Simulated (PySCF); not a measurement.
# Input and output

Ra(CN)2 (singlet). PySCF 2.14.0, RKS B3LYP, Ra CRENBL with ECP78, C def2-SVP, N def2-SVP; non-relativistic Hamiltonian with scalar-relativistic core potentials where named; density fitting; no spin-orbit coupling. Purpose: singlet excitations, Tamm-Dancoff B3LYP.

```python
mol = gto.M(atom='''
Ra    -0.52364    -1.08281     0.00000
C      0.08416     0.17403     2.35702
N      0.27444     0.56749     3.45228
C      0.08416     0.17403    -2.35702
N      0.27444     0.56749    -3.45228''',
    basis={'Ra': 'CRENBL', 'C': 'def2-SVP', 'N': 'def2-SVP'},
    ecp={'Ra': 'CRENBL'},
    charge=0, spin=0)
mf = dft.RKS(mol, xc='B3LYP')
mf.grids.atom_grid = (50, 194)
mf = mf.density_fit()  # fitting sets: Ra AutoAux, C def2-universal-JKFIT, N def2-universal-JKFIT
mf.conv_tol = 1e-08; mf.max_cycle = 55
mf.kernel(dm0)  # dm0: converged density of the relaxed state
td = mf.TDA(); td.nstates = 8; td.kernel()
```

Run from Python with OMP_NUM_THREADS=2; the lines above give its settings. Where DIIS fails, smearing, a level shift and second-order steps follow.
It took 15 s on 2 threads of Arm Neoverse V1 (shared host), from an already converged density.

Problem. Where do the frontier levels lie, over both spins?

Solution. HOMO -7.55 eV, LUMO -2.66 eV. 

Problem. What are the Mulliken charges and spins?

Solution. 
| atom | charge (e) | spin (e) |
| --- | --- | --- |
| Ra1 | 1.284 | 0.000 |
| C2 | -0.499 | 0.000 |
| N3 | -0.143 | 0.000 |
| C4 | -0.499 | 0.000 |
| N5 | -0.143 | 0.000 |

Problem. Which singlet excitations follow (Tamm-Dancoff, 8 states)?

Solution. 
| state | eV | oscillator strength |
| --- | --- | --- |
| 1 | 4.23 | 0.0209 |
| 2 | 4.41 | 0.0086 |
| 3 | 4.50 | 0.0066 |
| 4 | 4.52 | 0.0063 |
| 5 | 4.55 | 0.0000 |
| 6 | 4.66 | 0.0129 |
| 7 | 5.37 | 0.0000 |
| 8 | 5.38 | 0.0066 |
Functionals without range separation put charge-transfer states too low; the basis has no diffuse functions.

The geometry was relaxed with TPSS (Ra CRENBL with ECP78, C def2-SVP, N def2-SVP).
